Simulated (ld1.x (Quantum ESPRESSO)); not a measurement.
Pseudopotential generation for boron (B): TM, PW91, scalar-relativistic.

* Element: boron
* Generator: ld1.x (Quantum ESPRESSO) 7.5
* Type: norm-conserving Troullier–Martins (Kleinman–Bylander form)
* Functional: PW91
* Relativity: scalar-relativistic
* Frozen core: [He]
* Valence charge: 3
* Reference configuration: 2s2 2p0 (charge +1)
* Partial waves: 2s (bound): rc 0.95 bohr; 2p (bound, empty): rc 2.25 bohr
* Local potential: the p channel
* Core correction: Bessel-smoothed model core inside 0.80 bohr

Question: Estimate the cutoffs (Ry, on a coarse ladder) from which the occupation-weighted sum of valence levels, in a spherical-Bessel basis at the reference potential, stays within 10 and 1 mRy of its value at 400 Ry.

Answer: 70 Ry and 160 Ry.

Question: What does a ghost test show?

Answer: No extra level below or beside the all-electron valence levels (s, p, d, f tested).

Question: Tests: 2s2 2p1; 2s1 2p0; 2s2 2p0.5; 2s2 2p1.3; 2s1 2p2; 2s0 2p3; 2s1 2p1. Which has the largest error in its energy relative to the reference configuration, and how large is it?

Answer: 2s0 2p3, with +66 meV (all-electron minus pseudo) on +3.45 eV.

Time and hardware: the run behind this took 0.81 s (wall time) on one thread (processor not recorded).
